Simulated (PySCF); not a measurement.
Predicted microwave data (CAM-B3LYP/def2-SVPD in PySCF (dipole) on a GFN2-xTB geometry, gas phase) for one isomer of C4H5F3:

```
Rotational constants : A = 5005, B = 1669, C = 1649 MHz
Dipole components    : |μa| = 2.14 D, |μb| = 0.15 D, |μc| = 1.23 D
Inertial defect      : -97.36 u·Å²
κ                    : -0.99
```

Question: Which structure is it? (One computed conformer of each.)
A. `[CH2:1]=[CH:2][CH2:3][C:4]([F:5])([F:6])[F:7]` with C1–C2–C3–C4 123°
B. `FC(F)(F)C1CC1`

Answer: A. It is C=CCC(F)(F)F, a near-prolate asymmetric top, point group C1. The candidates at the same level (rigid rotor, commonest isotopes):

| SMILES | A (MHz) | B (MHz) | C (MHz) | μa (D) | μb (D) | μc (D) | Δ (u·Å²) | point group | rotor |
| --- | --- | --- | --- | --- | --- | --- | --- | --- | --- |
| C=CCC(F)(F)F | 5005 | 1669 | 1649 | 2.14 | 0.15 | 1.23 | -97.36 | C1 | near-prolate asymmetric top |
| FC(F)(F)C1CC1 | 4478 | 2136 | 2013 | 2.69 | 0.00 | 0.74 | -98.41 | Cs | near-prolate asymmetric top |

`FC(F)(F)C1CC1` has B 28 % too high. No structure here is proved a minimum.

Time and hardware: of two timed runs behind this (TDDFT CAM-B3LYP/def2-SVPD; inputs of 12 atoms), the shorter needed 31 s of wall time and the longer 33 s, on one thread (processor not recorded).
